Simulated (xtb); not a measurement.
xtb input (GFN-FF):

```bash
xtb mol.xyz --gfnff --opt tight --chrg 0 --uhf 0
```
mol.xyz:
```
11

C     -0.84972708    -0.84703727     0.07635384
C     -1.00145512     0.61530386    -0.25263998
C      0.22649702     0.12658270     0.45818837
N      1.44803905     0.08197280    -0.30345838
H     -0.62496805    -1.51695526    -0.74192684
H     -1.46523650    -1.26651742     0.86044423
H     -1.72098136     1.19832851     0.30590941
H     -0.87624038     0.90478477    -1.28676381
H      0.29173597     0.37157266     1.51705422
H      1.92128146     0.97790048    -0.28980903
H      2.08624664    -0.61201908     0.06788706
```

End of the output:

```
         :::::::::::::::::::::::::::::::::::::::::::::::::::::
         ::                     SUMMARY                     ::
         :::::::::::::::::::::::::::::::::::::::::::::::::::::
         :: total energy              -1.759976770142 Eh    ::
         :: gradient norm              0.000517414725 Eh/a0 ::
         ::.................................................::
         :: bond energy               -1.865451076381 Eh    ::
         :: angle energy               0.043788536910 Eh    ::
         :: torsion energy             0.006064372796 Eh    ::
         :: repulsion energy           0.080812195817 Eh    ::
         :: electrostat energy        -0.021028656700 Eh    ::
         :: dispersion energy         -0.004075046924 Eh    ::
         :: HB energy                  0.000000000000 Eh    ::
         :: XB energy                  0.000000000000 Eh    ::
         :: bonded atm energy         -0.000087095661 Eh    ::
         :: external energy            0.000000000000 Eh    ::
         :: add. restraining           0.000000000000 Eh    ::
         :: total charge              -0.000000000000 e     ::
         :::::::::::::::::::::::::::::::::::::::::::::::::::::

           -------------------------------------------------
          |                Property Printout                |
           -------------------------------------------------

molecular dipole:
                 x           y           z       tot (Debye)
Note: The following floating-point exceptions are signalling: IEEE_UNDERFLOW_FLAG IEEE_DENORMAL
normal termination of xtb
 q only:       -0.069       0.042       0.217       0.589
           -------------------------------------------------
          |                Geometry Summary                 |
           -------------------------------------------------

      molecular mass/u    :       57.0944962
   center of mass at/Å    :        0.0082640      -0.0026706      -0.0140999
  moments of inertia/u·Å² :        0.3091043E+02   0.7747358E+02   0.8999284E+02
rotational constants/cm⁻¹ :        0.5453703E+00   0.2175920E+00   0.1873219E+00

 * 11 selected distances

     #   Z          #   Z                                           value/Å
     1   6 C        2   6 C                                       1.5117092
     1   6 C        3   6 C                                       1.5120061
     2   6 C        3   6 C                                       1.5122786 (max)
     3   6 C        4   7 N                                       1.4570586
     1   6 C        5   1 H                                       1.0912740
     1   6 C        6   1 H                                       1.0925153
     2   6 C        7   1 H                                       1.0925164
     2   6 C        8   1 H                                       1.0912890
     3   6 C        9   1 H                                       1.0984750
     4   7 N       10   1 H                                       1.0127612
     4   7 N       11   1 H                                       1.0122601 (min)

 * 4 distinct bonds (by element types)

   Z      Z             #   av. dist./Å        max./Å        min./Å
   1 H    6 C           5     1.0932140     1.0984750     1.0912740
   6 C    6 C           3     1.5119980     1.5122786     1.5117092
   1 H    7 N           2     1.0125106     1.0127612     1.0122601
   6 C    7 N           1     1.4570586     1.4570586     1.4570586

optimized geometry written to: xtbopt.xyz

           -------------------------------------------------
          | TOTAL ENERGY               -1.759976770142 Eh   |
          | GRADIENT NORM               0.000517414725 Eh/α |
           -------------------------------------------------
########################################################################
[WARNING] Runtime exception occurred
-1- gfnff_setup: Could not read topology file.
########################################################################

------------------------------------------------------------------------
------------------------------------------------------------------------
 total:
 SCF:
 ANC optimizer:
```
